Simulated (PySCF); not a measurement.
Work out the structure from these simulated measurements.

Formula: C7H16BNO.

* 13C NMR: chemical shifts (computed TMS as zero) by class: 211.4 (1 C), 56.6 (1 C), 47.0 (1 C), 44.4 (1 C), 42.0 (1 C), 27.5 (1 C), 14.0 (1 C) ppm [GIAO HF/pcSseg-1]
* Rotational structure: rotational constants A, B, C: 2.595, 0.818, 0.751 GHz [PBE0-D3(BJ)/def2-SVP]
* NMR, other nuclei: isotropic shieldings of nuclei other than C and H, by class: 119 (1 B), 221 (1 N), -294 (1 O) ppm [GIAO HF/pcSseg-1]
* 1H NMR: chemical shifts (computed TMS as zero) by class: 3.39 (1 H), 2.39 (3 H), 2.19 (3 H), 2.14 (3 H), 2.06 (1 H), 2.05 (1 H), 1.87 (1 H), 1.75 (1 H), 0.92 (1 H), 0.40 (1 H) ppm [GIAO HF/pcSseg-1]
* Dipole: 4.80 D [HF/pcSseg-1]

The electronic properties come from PySCF, for the isolated species, density fitting. Levels stand in brackets. One conformer (not necessarily the lowest) at the PBE0-D3(BJ)/def2-SVP geometry, without solvent, vibrations or thermal averaging. NMR values are class means; diastereotopic atoms form classes of their own.

Question: Propose a structure and show how it fits.

Answer: Numbering: `[CH3:1][C:2](=[O:3])[C@H:4]1[CH2:5][BH2-:6][N+:7]([CH3:8])([CH3:9])[CH2:10]1`. 7 carbons fall into 7 classes; from least to most shielded: ketone carbonyl carbon [C2] (211.4 ppm), ring sp3 carbon bound to nitrogen [C10] (56.6 ppm), N-methyl carbon [C8] (47.0 ppm), N-methyl carbon [C9] (44.4 ppm), sp3 carbon next to a carbonyl [C4] (42.0 ppm), methyl carbon next to a carbonyl [C1] (27.5 ppm), ring sp3 carbon bound to boron [C5] (14.0 ppm). Hydrogen classes from least to most shielded: 1 H on an sp3 carbon bound to nitrogen, C10 (3.39 ppm), 3 H on an N-methyl carbon, C8 (2.39 ppm, a mean of values up to 0.5 ppm apart in this geometry), 3 H on a methyl carbon next to a carbonyl, C1 (2.19 ppm, a mean of values up to 0.7 ppm apart in this geometry), 3 H on an N-methyl carbon, C9 (2.14 ppm, a mean of values up to 0.9 ppm apart in this geometry), 1 H on a four-coordinate boron, B6 (2.06 ppm), 1 H on an sp3 carbon next to a carbonyl, C4 (2.05 ppm), 1 H on a four-coordinate boron, B6 (1.87 ppm), 1 H on an sp3 carbon bound to nitrogen, C10 (1.75 ppm), 1 H on an sp3 carbon bound to boron, C5 (0.92 ppm), 1 H on an sp3 carbon bound to boron, C5 (0.40 ppm). The other shieldings belong to: 119 ppm, four-coordinate boron [B6]; 221 ppm, nitrogen bonded to B and 3 C [N7]; -294 ppm, ketone oxygen [O3]. The optimised geometry has point group C1 and is an asymmetric top. Structure: `CC(=O)[C@H]1C[BH2-][N+](C)(C)C1`. Computed isomers that give other values at the same levels: `CCCN(B(C)C)C(C)=O` (rotational constant A: 1.534 GHz; this holds for the one conformer computed). The assignments are read from this structure; whether some other isomer fits the data as well wasn't checked. The mirror image fits equally.

Wall times with 26 atoms in the input: HF/pcSseg-1 NMR shielding, 61 s; PBE0-D3(BJ)/def2-SVP geometry optimisation (2 runs), 6.8 to 12 min each. They ran on one thread of Arm Neoverse N1 (where recorded). The times give a sense of scale, and aren't a controlled comparison. Some hosts were shared with other jobs, which can slow a run.
